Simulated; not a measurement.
Start from `F[CH2][GeH2][Cl]` and change one atom or group to get `C[CH2][GeH2][Cl]`.

PBE0-D4/def2-TZVP geometries, multiplicity 1. Each molecule was computed in one conformer, which needn't be the lowest.

Scalar relativity is left out up to krypton.

```csv
property,`F[CH2][GeH2][Cl]`
HOMO energy (PBE/def2-TZVPP) / eV,-7.07
LUMO energy (B3LYP/def2-TZVPP) / eV,-0.43
HOMO energy (B3LYP/def2-TZVPP) / eV,-8.24
HOMO–LUMO gap (B3LYP/def2-TZVPP) / eV,7.82
HOMO energy (ωB97M-V/def2-TZVPP) / eV,-10.70
LUMO energy (PBE/def2-TZVPP) / eV,-1.08
```

(1) Give the same properties after the change, and the shifts. (Best estimate.)

## Answers

(1) The program gave:
```tsv
property	`C[CH2][GeH2][Cl]`	shift
HOMO energy (PBE/def2-TZVPP) / eV	-6.97	0.10
LUMO energy (B3LYP/def2-TZVPP) / eV	-0.12	0.31
HOMO energy (B3LYP/def2-TZVPP) / eV	-8.03	0.21
HOMO–LUMO gap (B3LYP/def2-TZVPP) / eV	7.91	0.09
HOMO energy (ωB97M-V/def2-TZVPP) / eV	-10.46	0.24
LUMO energy (PBE/def2-TZVPP) / eV	-0.78	0.30
```

With PBE0 the HOMO rises by 0.21 eV and the LUMO rises by 0.30 eV, so the gap widens by about 0.09 eV. PBE moves the HOMO by 0.10 eV and ωB97M-V by 0.24 eV.

B3LYP here is the variant with VWN-RPA as its local correlation; programs differ in this.

Positive LUMOs are unbound, so they and the gaps depend on the basis.

Wall times of runs on species here (8 to 11 atoms): PBE0-D4/def2-TZVPP single point (2 runs), 2.6 to 2.9 s each; B97M-V/def2-TZVPP single point, 8.5 s; PBE0-D4/def2-TZVP relaxation (2 runs), 18 to 19 s each; PBE0-D4/def2-TZVP vibrational analysis, 2.3 min. They ran on 4 threads of Arm Neoverse V1 (where recorded). Some hosts were shared with other jobs. The program was a development build.
